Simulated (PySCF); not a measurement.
Structure from 2D NMR

Compound of formula C7H6O. Correlations simulated from computed shifts and the bond graph:

HSQC (one-bond C–H):
| δH | δC |
| --- | --- |
| 7.33 | 137.9 |
| 7.12 | 110.9 |
| 6.46 | 121.4 |
| 3.41 | 22.9 |

COSY cross peaks (H two or three bonds apart, from the bond graph; peaks can be absent where the dihedral angle is near 90°):
| δH | δH |
| --- | --- |
| 7.33 | 7.12 |
| 7.33 | 6.46 |

HMBC (two and three bonds, from the bond graph):
| δH | δC |
| --- | --- |
| 7.33 | 151.0, 138.3, 121.4, 110.9 |
| 7.12 | 138.3, 137.9, 121.4, 112.6, 22.9 |
| 6.46 | 151.0, 137.9, 112.6, 110.9 |
| 3.41 | 151.0, 138.3, 112.6, 110.9 |

Carbons without hydrogens: δ 151.0, 138.3, 112.6.

- GIAO PBE0/pcSseg-1 shieldings
- geometry: GFN2-xTB
- run in PySCF
- non-relativistic, gas phase, single conformer, equivalent nuclei averaged

Shifts are taken against calculated references (same method and geometry level): ¹H, ¹³C against TMS.

Exchangeable hydrogens are left out of these lists.

Task: Assemble the structure.

Result: SMILES Oc1cccc2c1C2.

Mapped SMILES: `[OH:1][c:2]1[cH:3][cH:4][cH:5][c:6]2[c:7]1[CH2:8]2`. Hydrogens are named by the atom that carries them.

1. δC 151.0 is C2, an aromatic carbon bearing oxygen.
2. δC 138.3 is C6, a substituted aromatic carbon.
3. δC 137.9 is C4, an aromatic CH (δH 7.33).
4. δC 121.4 is C3, an aromatic CH (δH 6.46).
5. δC 112.6 is C7, a substituted aromatic carbon.
6. δC 110.9 is C5, an aromatic CH (δH 7.12).
7. δC 22.9 is C8, a three-membered-ring carbon (δH 3.41).
8. HMBC from δH 7.33 reaches the proton-free carbons C2, C6.
9. HMBC from δH 7.12 reaches the proton-free carbons C6, C7.
10. HMBC from δH 6.46 reaches the proton-free carbons C2, C7.
11. HMBC from δH 3.41 reaches the proton-free carbons C2, C6, C7.
12. COSY links 7.33–7.12, 7.33–6.46.

This is the structure that produced the data.

OH/NH shifts are gas-phase values; hydrogen bonding in solution moves them, usually downfield. Shifts are as computed. Against solution values, carbons near 30 ppm lie about +3 ppm off and those near 130 ppm about +5 ppm. Of 1313 compounds with measured shifts, 239 miss one by over three times the rms of a fit or turn the order of signals round; such compounds aren't used in these exercises.

The PBE0/pcSseg-1 NMR shielding run behind this (14 atoms in its input) took 23 s (wall time) on one thread of Intel Xeon Platinum 8488C, with a peak memory of 0.73 GiB. The host was shared with other jobs, which can slow a run.
